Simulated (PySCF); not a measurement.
## Löwdin shares of the frontier orbitals

Species: C3H10AsBO2.
Z-matrix (Å and degrees, PBE0-D3(BJ)/def2-SVP geometry), rows numbered from 1:
```
C 
O   1  1.4046
B   2  1.3579  1  123.70
C   3  1.5788  2  118.03  1   179.43
As  4  1.9777  3  112.04  2    -1.10
O   3  1.3629  2  118.11  1    -0.76
C   6  1.3988  3  124.14  2   178.54
H   1  1.1010  2  109.05  3   128.72
H   1  1.1001  2  111.91  3     7.77
H   1  1.1017  2  109.60  3  -113.16
H   4  1.1039  3  109.63  2  -119.89
H   4  1.1017  3  110.85  2   123.34
H   5  1.5316  4   95.67  3   162.15
H   5  1.5248  4   95.72  3    69.68
H   7  1.1034  6  111.01  3   -87.20
H   7  1.1002  6  108.69  3   154.15
H   7  1.1025  6  112.51  3    34.20
```

Computed, not measured: PySCF 2.14.0, density-fitted response routines, TDDFT wB97X-D/def2-SVPD, vertical, gas phase, core orbitals frozen in the response. The wB97X-D/def2-SVPD calculation is non-relativistic and has no spin–orbit coupling, an omission that weighs most on arsenic.

Kohn–Sham orbitals with the atoms that hold most of them (Löwdin shares over 4%, at most four atoms; ? is withheld):

```
orbital  ε (eV)                             atoms
 LUMO+2    2.61    C1 20%, As5 12%, O6 8%, H10 8%
 LUMO+1    2.48  As5 25%, C7 18%, H14 10%, H15 7%
   LUMO    1.63     B3 41%, As5 14%, C7 6%, C4 6%
   HOMO       ?                                 ?
 HOMO-1  -10.22                                 ?
 HOMO-2  -10.41   O6 26%, C4 22%, As5 13%, B3 12%
 HOMO-3  -11.07    O2 38%, C1 15%, As5 12%, H9 9%
```

**Question.** Give the leading atoms of the HOMO.

**Answer.** As5 (bonded to C and 2 H) 65%; C4 (bonded to As, B and 2 H) 13%; H13 (bonded to As) 8%; H14 (bonded to As) 8%. By element: arsenic 65%, hydrogen 16% or more, carbon 13% or more.

**Question.** Which atoms hold the HOMO-1, and with what shares?

**Answer.** O2 (bonded to B and C) 36%; O6 (bonded to B and C) 28%; C1 (bonded to O and 3 H) 9%; C7 (bonded to O and 3 H) 7%. By element: oxygen 63%, carbon 16% or more.

**Question.** What is the HOMO energy, and the HOMO–LUMO gap?

**Answer.** ε(HOMO) = -8.74 eV; the gap is 10.38 eV (0.3814 hartree).

**Question.** The HOMO–LUMO gap is 10.38 eV. Where does the response calculation put the lowest singlet, and from which orbitals?

**Answer.** S1 is at 6.33 eV (f = 0.076), 4.05 eV below the gap, made of HOMO→LUMO (70%), HOMO→LUMO+2 (14%). 

**Question.** Give energy, strength and leading configuration of S1 and S5, and follow the Löwdin shares of the leading atoms from the occupied to the empty orbital.

**Answer.** 
- S1 (6.33 eV, f 0.076), HOMO→LUMO (70%): As5 65% → 14%, C4 13% → 6%, B3 at most 7% → 41%
- S5 (7.85 eV, f 0.0008), HOMO-1→LUMO (71%): O2 36% → at most 6%, O6 28% → at most 6%, B3 at most 8% → 41%, As5 at most 8% → 14%

Löwdin shares depend on the basis, the more so with diffuse functions.

The run took 1.9 min wall on one thread, Arm Neoverse V1 (aarch64), no GPU, shared host with 64 logical CPUs at a one-minute load of 12, and the process peaked at 1.3 GiB of memory.

One conformer stands for the species.


